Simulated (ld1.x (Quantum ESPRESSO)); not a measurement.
## Pseudopotential generation for rhodium: PAW, PBEsol, fully relativistic.

| Quantity | Value |
| --- | --- |
| Element | Rh (Z = 45) |
| Generator | ld1.x (Quantum ESPRESSO) 7.5 |
| Type | PAW |
| Functional | PBEsol |
| Relativity | fully relativistic |
| Frozen core | [Kr] |
| Valence charge | 9 |
| Reference configuration | 4d8 5s1 5p0 |
| Partial waves | 5s (bound): rcut 1.50, rcutus 1.90 bohr; 5s channel at 3.65 Ry: rcut 1.50, rcutus 1.90 bohr; 5p (bound, empty): rcut 2.25, rcutus 2.60 bohr; 5p channel at 0.7 Ry: rcut 2.25, rcutus 2.60 bohr; 4d (bound): rcut 1.50, rcutus 1.65 bohr; 4d channel at -0.1 Ry: rcut 1.50, rcutus 1.65 bohr |
| Local potential | all-electron potential smoothed inside 1.55 bohr (lloc = -1) |
| Core correction | Bessel-smoothed model core inside 1.00 bohr |
| Augmentation charge | PSQ, inside the norm-conserving radii |

Open shells are filled in proportion to 2j + 1 (rel_dist='average').

All-electron outer shells of the reference configuration (PBEsol, scalar-relativistic, ld1.x):

```
shell  level (eV)  outermost node (bohr)  outermost maximum (bohr)
   4s      -82.43                   0.47                      0.88
   4p      -50.38                   0.47                      0.94
   4d       -5.95                   0.46                      1.15
   5s       -4.33                   1.19                      2.63
   5p       -0.80                   1.35                      3.83
```

(1) Does the generator finish with these settings?

Answers

(1) No. ld1.x (Quantum ESPRESSO) 7.5 stopped with "run_pseudo: Errors in PS-KS equation": the pseudo-atom solver did not find the valence states with the expected number of nodes, which is the usual sign of a ghost state. Before that it printed "Warning: n=1, l=0 expected 0 nodes, found 1".

Timing: the calculation behind this lasted 0.77 s of wall time on one thread (processor not recorded).
